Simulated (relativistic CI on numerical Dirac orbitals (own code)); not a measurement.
## Fm⁶¹⁺: q coefficients and field-shift factors

Computed by Dirac-Coulomb-Breit CI, KLI orbitals optimised for each configuration, derivatives by finite differences, unscaled Slater integrals, QED left out (own radial code, finite nucleus).

Configurations in the expansion (outside the closed core [Ar] 3d10): 4s²4p⁶4d³, 4s²4p⁶4d²4f, 4s²4p⁵4d⁴, 4s²4p⁶4d4f², 4s4p⁶4d⁴, 4p⁶4d⁵, 4s²4p⁶4d4f5s, 4s²4p⁶4d²5s. Levels of other configurations are missing.

With x = (α/α₀)² − 1 an excitation energy changes as ω = ω₀ + qx; K = 2q/ω₀ is the relative enhancement. Terms are leading LS components, so labels can repeat. The field-shift factor is F = δν/δ⟨r²⟩ for the transition from the lowest level.

Lowest level 4s²4p⁶4d³ ²D3/2.

| Level | ω₀ (cm⁻¹) | q (cm⁻¹) | K | F (GHz/fm²) |
| --- | --- | --- | --- | --- |
| 4s²4p⁶4d³ ⁴F5/2 | 683384 | 757400 | 2.22 | 93.3 |
| 4s²4p⁶4d³ ⁴P3/2 | 709668 | 755800 | 2.13 | 92.3 |
| 4s²4p⁶4d³ ⁴P1/2 | 737588 | 756700 | 2.05 | 90.9 |
| 4s²4p⁶4d³ ²H9/2 | 737733 | 752200 | 2.04 | 95.9 |
| 4s²4p⁶4d³ ²G7/2 | 739205 | 757800 | 2.05 | 93.8 |
| 4s²4p⁶4d³ ²D5/2 | 858283 | 766700 | 1.79 | 94.4 |
| 4s²4p⁶4d³ ⁴F7/2 | 1409385 | 1.513e+06 | 2.15 | 187 |
| 4s²4p⁶4d³ ⁴F9/2 | 1438128 | 1.514e+06 | 2.11 | 189 |
| 4s²4p⁶4d³ ⁴P3/2 | 1455290 | 1.517e+06 | 2.08 | 184 |
| 4s²4p⁶4d³ ²P1/2 | 1471376 | 1.517e+06 | 2.06 | 185 |
| 4s²4p⁶4d³ ⁴P5/2 | 1472864 | 1.513e+06 | 2.05 | 182 |
| 4s²4p⁶4d³ ²H11/2 | 1487013 | 1.511e+06 | 2.03 | 192 |
| 4s²4p⁶4d³ ²F7/2 | 1525423 | 1.513e+06 | 1.98 | 186 |
| 4s²4p⁶4d³ ²F5/2 | 1526319 | 1.521e+06 | 1.99 | 183 |
| 4s²4p⁶4d³ ²D3/2 | 1624742 | 1.522e+06 | 1.87 | 189 |
| 4s²4p⁵4d⁴ ⁴P°3/2 | 2125190 | 183300 | 0.172 | 127 |
| 4s²4p⁶4d³ ²G9/2 | 2162997 | 2.274e+06 | 2.1 | 281 |
| 4s²4p⁶4d³ ²P3/2 | 2224581 | 2.276e+06 | 2.05 | 277 |
| 4s²4p⁶4d³ ²D5/2 | 2272348 | 2.273e+06 | 2 | 281 |
| 4s²4p⁵4d⁴ ⁴D°5/2 | 2765067 | 938100 | 0.679 | 219 |
| 4s²4p⁵4d⁴ ⁴P°1/2 | 2809970 | 938900 | 0.668 | 214 |
| 4s²4p⁵4d⁴ ²D°3/2 | 2817735 | 933800 | 0.663 | 219 |
| 4s²4p⁵4d⁴ ²F°7/2 | 2819018 | 936100 | 0.664 | 220 |

At this charge energies of transitions that change n are usually good to better than 1 %, and those within a shell (Δn = 0) to a few per cent.
